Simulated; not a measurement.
Values are calculated unless marked as measured or tabulated.
Species: Hf3+. Configuration: [Xe] 4f14 5d1. Level of theory: Dirac Kohn-Sham, LDA (Slater exchange, VWN5 correlation), spin-unpolarised, spherical densities, finite nucleus; open shells fill j = l - 1/2 first; Fermi nuclear charge, rms radius 5.347 fm (a radial shooting solver on a logarithmic mesh with Libxc functionals).

Radial electron density D(r) = 4 pi r^2 rho(r):

```
   r/bohr * D(r) (the largest magnitude, 130, reaches the edge; | marks zero)
0.0006974 | *
0.0008054 | *
0.0009302 |  *
 0.001074 |  *
 0.001251 |   *
 0.001444 |    *
 0.001668 |     *
 0.001926 |       *
 0.002225 |         *
 0.002569 |           *
 0.002967 |             *
 0.003454 |                *
 0.003989 |                   *
 0.004607 |                       *
 0.005321 |                          *
 0.006145 |                              *
 0.007097 |                                 *
 0.008196 |                                     *
 0.009541 |                                       *
  0.01102 |                                         *
  0.01273 |                                          *
   0.0147 |                                          *
  0.01697 |                                        *
   0.0196 |                                       *
  0.02264 |                                     *
  0.02635 |                                     *
  0.03044 |                                      *
  0.03515 |                                          *
  0.04059 |                                              *
  0.04688 |                                                   *
  0.05414 |                                                      *
  0.06253 |                                                      *
  0.07279 |                                                   *
  0.08407 |                                              *
  0.09709 |                                          *
   0.1121 |                                          *
   0.1295 |                                             *
   0.1495 |                                                 *
   0.1727 |                                                 *
   0.2011 |                                           *
   0.2322 |                                  *
   0.2682 |                           *
   0.3097 |                        *
   0.3577 |                          *
   0.4131 |                             *
    0.477 |                            *
   0.5554 |                       *
   0.6414 |                 *
   0.7407 |            *
   0.8554 |        *
   0.9879 |      *
    1.141 |     *
    1.318 |   *
    1.534 |  *
    1.772 | *
    2.046 |*
    2.363 *
    2.729 *
    3.151 *
     3.64 *
    4.237 *
    4.893 *
    5.651 *
    6.526 *
```

D(r) has 4 maxima, at r = 0.0130, 0.0587, 0.162, 0.437 bohr, and minima at 0.0253, 0.106, 0.310 bohr, inside which lie 2.02, 11.16, 29.89 electrons.

Time and hardware: the run behind this took 0.21 s of wall time on one thread of Arm Neoverse N1. The host was shared with other jobs, which can slow a run.
